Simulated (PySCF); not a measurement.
C7H9O2 (doublet state).
Z-matrix (Å and degrees, GFN2-xTB geometry), rows numbered from 1:
```
C 
O   1  1.3467
C   2  1.3354  1  122.16
C   3  1.3501  2  120.72  1  -178.70
C   4  1.4702  3  119.74  2  -177.09
C   5  1.5161  4  118.49  3    50.29
C   6  1.4936  5   60.04  4  -104.31
C   7  1.5130  5  115.59  6  -110.85
O   3  1.3697  2  116.09  1     1.64
H   1  1.0685  2  114.30  3  -178.28
H   1  1.0700  2  121.37  3    -0.42
H   4  1.0742  3  119.77  2     1.38
H   5  1.0815  4  115.54  3  -162.56
H   6  1.0791  5  118.46  7  -108.19
H   6  1.0792  5  117.27  7   108.05
H   7  1.0819  5  119.11  6   108.64
H   8  1.1015  7  108.99  5   -88.88
H   8  1.0937  7  111.34  5   151.10
```

The hyperfine couplings belong to this conformer and change with its torsions.

As a line formula: `[CH2]OC1=C[C@@H]2C[C@@H]2CO1` [radical].

Level of theory: UKS B3LYP, pcH-1 on C H O, non-relativistic, mean-field spin-orbit, GIAO in PySCF. Isolated species at its GFN2-xTB geometry (one conformer only). GFN2-xTB frequencies show an imaginary mode (88i cm⁻¹), so this geometry is no minimum at that level. Couplings are sensitive to structure, and on GFN2-xTB geometries they can be far from those on DFT ones. Stability of the SCF solution: not tested.

The Mulliken spin populations are largest on C1 (+0.93), C4 (+0.15), O2 (+0.09) and C3 (-0.07). The angles at C1 add up to 360.0°, so it is planar; its axial dipolar tensor and the negative couplings of its protons fit spin in a p orbital normal to that plane.

(1) McConnell's relation a(H) = Q·ρ ties the coupling of a proton on a planar π carbon to the spin population of that carbon. What Q do the computed values give?

Answers

(1) 
| H | C | ρ(C) | a(H) (G) | a/ρ (G) |
| --- | --- | --- | --- | --- |
| H10 | C1 | +0.928 | -22.13 | -23.9 |
| H11 | C1 | +0.928 | -22.57 | -24.3 |
| H12 | C4 | +0.145 | -3.28 | -22.6 |

A least-squares line through the origin gives Q = -24.1 G with Mulliken populations. In McConnell's picture π spin on carbon polarises the C–H bond and leaves opposite spin at the proton, which makes Q negative, as found here.

Couplings in gauss use g_iso = 2.0031.

Hardware: one thread, Arm Neoverse V2 (aarch64), no GPU, on a shared host. Cost: 88 s wall (with the writing of density and orbital grids), 1.1 GiB resident at most.
